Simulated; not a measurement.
Species: cyclopentaneselenol, C5H10Se, net charge 0, singlet state. 
Geometry from a B3LYP-D3(BJ)/def2-TZVP optimisation:
```xyz
16

Se     1.4327     0.8415    -0.1560
C     -0.0033    -0.4865     0.1272
C     -0.9059    -0.7484    -1.0742
C     -2.1188    -1.4549    -0.4465
C     -2.2492    -0.8575     0.9814
C     -0.9755    -0.0079     1.2080
H      2.1346     0.0633    -1.1903
H      0.4825    -1.4100     0.4438
H     -1.2006     0.2064    -1.5160
H     -0.4188    -1.3364    -1.8526
H     -1.9339    -2.5291    -0.3887
H     -3.0236    -1.3195    -1.0390
H     -2.3254    -1.6510     1.7252
H     -3.1455    -0.2454     1.0809
H     -0.5663    -0.1093     2.2126
H     -1.1978     1.0509     1.0514
```
Charge 0, spin multiplicity 1.

Quantity: atomisation energy (electronic, to ground-state atoms), in kJ/mol. Cores are frozen in the correlated levels unless marked. Open shells are spin-unrestricted. Spin-orbit coupling is left out. The frozen core is the preceding noble-gas configuration, with the filled d and f shells of earlier blocks. Non-relativistic. The coupled-cluster limit lacks core correlation, which all-electron functionals hold. CBS(X,Y): correlation extrapolated as X^-3; Hartree-Fock from the larger set.

| level | program | atomisation energy (kJ/mol) |
|---|---|---|
| HF/aug-cc-pVDZ | unnamed code | 4630.8 |

Problem. What does CCSD(T)/CBS(cc-pVTZ,cc-pVQZ) give?

Solution. 6286.4 kJ/mol, so HF/aug-cc-pVDZ differs from it by -1655.6 kJ/mol.
